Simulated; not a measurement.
Effect of the nuclear size on neutral tennessine, [Rn] 5f14 6d10 7s2 7p5. All-electron calculation, Dirac Kohn-Sham, PBE, spin-unpolarised, spherical densities, finite nucleus; open shells are shared between the two j in proportion to 2j + 1; Fermi nuclear charge, rms radius 6.13 fm. Program: a radial shooting solver on a logarithmic mesh with Libxc functionals. The rms radius is varied about that value; shifts are against it.

\begin{tabular}{lrrrrrrrrr}
rms radius (fm) & total energy shift (eV) & density at nucleus (e/bohr^3) & 1s1/2 shift (meV) & 2s1/2 shift (meV) & 6s1/2 shift (meV) & 6p1/2 shift (meV) & 7s1/2 shift (meV) & 7p1/2 shift (meV) & 7p3/2 shift (meV) \\ \hline
5.0747 & -1470 & 6.765e+07 & -509000 & -116000 & -658 & -120 & -109 & -12.8 & 4.55 \\
5.8899 & -333 & 5.787e+07 & -115000 & -26100 & -148 & -27.2 & -24.6 & -2.91 & 1.03 \\
6.1289 & 0 & 5.551e+07 & 0.000 & 0.000 & 0.000 & 0.000 & 0.000 & 0.000 & 0.000 \\
6.7234 & 827 & 5.037e+07 & 286000 & 64700 & 367 & 67.8 & 60.9 & 7.26 & -2.57 \\
7.416 & 1790 & 4.544e+07 & 617000 & 140000 & 792 & 147 & 131 & 15.7 & -5.56 \\
\end{tabular}

Slopes of the eigenvalues against <r^2> in GHz/fm^2, as finite differences over the two radii next to the reference (eigenvalue slopes, not the field-shift constants of lines): 1s1/2 9210000, 2s1/2 2090000, 6s1/2 11900, 6p1/2 2190, 7s1/2 1970, 7p1/2 234, 7p3/2 -82.8.

Timing: 5 timed runs behind this needed 0.24 s of wall time each, on one thread (processor not recorded).
